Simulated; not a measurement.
A geometry relaxed with PBE0-D3(BJ)/def2-TZVP, charge 0, multiplicity 1:

```xyz
8

O      1.7033    -1.0360    -0.2334
C      1.7630     0.2782    -0.1846
C      0.4862     0.2078     0.0102
Si    -1.2881    -0.0635     0.2638
H      2.6143     0.9401    -0.2871
H     -1.8691     1.2948     0.4114
H     -1.5259    -0.8641     1.4901
H     -1.8838    -0.7573    -0.9047
```

Problem. Write the SMILES and the bond lengths and angles.

Solution. `O=C[C][SiH3]`
Bonds (Å): O1–C2 1.316, C2–C3 1.294, C2–H5 1.083, C3–Si4 1.813, Si4–H6 1.485, Si4–H7 1.484, Si4–H8 1.484. Bond angles (°): O1–C2–C3 84.6, O1–C2–H5 130.0, C3–C2–H5 145.4, C2–C3–Si4 174.5, C3–Si4–H6 105.1, C3–Si4–H7 110.7, C3–Si4–H8 110.7, H6–Si4–H7 110.4, H6–Si4–H8 110.4, H7–Si4–H8 109.5.
